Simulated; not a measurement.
C2H9AlSi, SMILES `C[SiH](C)[AlH2]`. The species carries charge 0 and has multiplicity 1.

```xyz
13

C     1.571   -0.409    0.795
Si   -0.239   -0.059    0.405
C    -0.454    1.747   -0.088
Al   -1.182   -1.621   -1.249
H     1.711   -1.441    1.124
H     2.200   -0.251   -0.085
H     1.930    0.252    1.588
H    -1.021   -0.276    1.668
H    -0.096    2.409    0.705
H     0.108    1.976   -0.997
H    -1.504    1.982   -0.277
H    -2.405   -1.204   -2.182
H    -0.617   -3.103   -1.408
```

(1) List the harmonic frequencies (cm⁻¹, unscaled) at PBE0-D4/def2-TZVP. (Best estimate.)

(2) Is this a minimum?

(3) Give the ideal-gas thermochemistry at 298.15 K and 1 bar (rigid rotor, harmonic oscillator; point group Cs, symmetry number 1).

## Answers

(1) The calculation gave: 57, 115, 143, 161, 173, 199, 365, 412, 518, 608, 648, 665, 707, 755, 774, 861, 888, 891, 1269, 1276, 1445, 1449, 1455, 1458, 1888, 1896, 2137, 3045, 3046, 3127, 3127, 3135, 3135.

(2) Yes, all 33 modes are real.

(3) Zero-point energy 250.2 kJ/mol; H(298) − E = 275.2 kJ/mol; entropy 372.6 J/(mol·K), of which translation 164.7, rotation 112.7, vibration 95.2; G(298) − E = 164.1 kJ/mol. Modes under 100 cm⁻¹ are hindered rotations or soft bends, so the harmonic entropy is rough.

Wall times of runs on this molecule (13 atoms): PBE0-D4/def2-TZVP relaxation, 41 s; PBE0-D4/def2-TZVP vibrational analysis, 3.6 min. They ran on 4 threads of Arm Neoverse V1 (where recorded). Some hosts were shared, and the program was a development build.
